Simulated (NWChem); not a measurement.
```json
[
 {"": "A", "SMILES": "CN1C=CC1", "formula": "C4H7N", "geometry optimised at": "B3LYP/6-31G* (spherical d)"},
 {"": "B", "SMILES": "CC#CCN", "formula": "C4H7N", "geometry optimised at": "B3LYP/6-31G* (spherical d)"},
 {"": "C", "SMILES": "C=C/C=N/C", "formula": "C4H7N", "geometry optimised at": "B3LYP/6-31G* (spherical d)"},
 {"": "D", "SMILES": "C/C=C/C#N", "formula": "C4H5N", "geometry optimised at": "PBE0/def2-SVP"}
]
```

Rank by dipole moment, lowest first, as NWChem gives it at r2SCAN/def2-TZVP. Flexible species stand in one conformer each, which need not be the lowest.

A (0.76 D), C (1.09 D), B (1.66 D), D (4.89 D)
